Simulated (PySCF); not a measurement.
Sm(CN)2: one run

Sm(CN)2 (singlet in the valence; each metal's 4f electrons, 6 of them, lie in its core potential, out of spins and levels). PySCF 2.14.0, RKS PBE0, Sm lcecp-0-TZVP with ECP52, C def2-TZVP, N def2-TZVP; non-relativistic Hamiltonian with scalar-relativistic core potentials where named; density fitting; no spin-orbit coupling. Purpose: basis and core treatment f-in-core-II/TZVP.

```python
mol = gto.M(atom='''
Sm    -0.00000    -0.00000    -0.22874
C      2.31570    -0.00000     0.80786
N      3.44946    -0.00000     1.08883
C     -2.31570     0.00000     0.80786
N     -3.44946     0.00000     1.08883''',
    basis={'Sm': 'lcecp-0-TZVP', 'C': 'def2-TZVP', 'N': 'def2-TZVP'},
    ecp={'Sm': 'lcecp-0-TZVP'},
    charge=0, spin=0)
mf = dft.RKS(mol, xc='PBE0')
mf.grids.atom_grid = (75, 302)  # f atoms: unpruned, at least (60, 302)
mf = mf.density_fit()  # fitting sets: Sm AutoAux, C def2-universal-JKFIT, N def2-universal-JKFIT
mf.conv_tol = 1e-08; mf.max_cycle = 55
mf.kernel(dm0)  # dm0: free metal ions and neutral atoms
mf.nuc_grad_method().kernel()
```

Run from Python with OMP_NUM_THREADS=2; the lines above give its settings. Where DIIS fails, smearing, a level shift and second-order steps follow.
It took 10 s on 2 threads of Arm Neoverse V1 (shared host).

The 4f levels lie in the core potential and are missing.

What are the Mulliken charges and spins?


```csv
atom,charge (e),spin (e)
Sm1,1.395,0.000
C2,-0.564,0.000
N3,-0.133,0.000
C4,-0.564,0.000
N5,-0.133,0.000
```
The spin of the 4f electrons in the core isn't counted.

What forces act on the atoms (eV/Å)?


```
Sm   0.00  0.00 -0.01
C    0.82  0.00  0.24
N   -0.88  0.00 -0.23
C   -0.82  0.00  0.24
N    0.88  0.00 -0.23
```
Forces carry noise of the integration grid, about 0.01 to 0.03 eV/Å.

The geometry was relaxed with PBE0 (Sm lcecp-0-SVP with ECP52, C def2-SVP, N def2-SVP).

An lcecp potential fixes the number of 4f electrons, so in runs with it no electron can move into or out of that shell.
